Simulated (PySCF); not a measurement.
Molecule: `InChI=1S/C6H6FN/c7-5-6-3-1-2-4-8-6/h1-4H,5H2`.

Cartesian coordinates in Å; atom numbers follow the order of the lines, from 1:
```xyz
14

F     2.7888    0.9746    0.1271
C     2.1866   -0.2314   -0.1193
C     0.6876   -0.1389   -0.0526
C     0.0301    1.0563    0.2108
C    -1.3546    1.0491    0.2529
C    -2.0260   -0.1432    0.0359
C    -1.2725   -1.2792   -0.2200
N     0.0470   -1.2819   -0.2652
H     2.5044   -0.5585   -1.1154
H     2.5586   -0.9411    0.6274
H     0.5929    1.9609    0.3780
H    -1.8985    1.9608    0.4531
H    -3.1033   -0.1905    0.0643
H    -1.7419   -2.2376   -0.3992
```

Frames of a GFN2-xTB Langevin trajectory at 200 K; GIAO PBE0/pcSseg-1 shieldings in PySCF 2.14, gas phase, non-relativistic; equivalent atoms averaged within each frame.

δ = σ(ref) − σ, references computed at the same level: 19F (σref 170.95) vs CFCl3; TMS for 13C (σref 186.93) and 1H (σref 31.72); 15N (σref 267.73) vs NH3. The references are static minima.

Problem. How do the shifts (ppm) fluctuate along the trajectory?

Solution. 
```tsv
time (fs)	F1	C3	C7	C5	C6	C4	C2	N8	H14	H11
250	-257.5	167.2	158.6	147.4	129.4	127.0	91.5	349.4	8.98	8.17
425	-239.9	166.5	155.0	142.1	127.5	126.9	92.8	352.6	9.05	7.78
625	-194.6	174.1	161.3	141.4	123.3	136.1	99.1	363.2	9.30	8.72
800	-233.8	171.3	156.0	140.9	129.6	132.9	93.1	365.4	9.00	8.63
1000	-261.2	172.4	154.4	143.2	127.2	129.4	89.8	353.0	9.38	7.72
mean of frames	-237.4	170.3	157.1	143.0	127.4	130.5	93.3	356.7	9.14	8.21
standard deviation	26.6	3.3	2.9	2.6	2.5	4.0	3.5	7.1	0.18	0.46
```

5 frames give an uncertainty of the mean of about the standard deviation over 2.2 at best, since frames this close in time may not be independent; classical motion lacks zero-point vibration, and the reference would need the same averaging.

Run times: 5 timed runs behind this (PBE0/pcSseg-1 NMR shielding; inputs of 14 atoms) took 29 to 37 s of wall time each (median 29 s), on one thread of Arm Neoverse N1. The hosts were shared with other jobs.
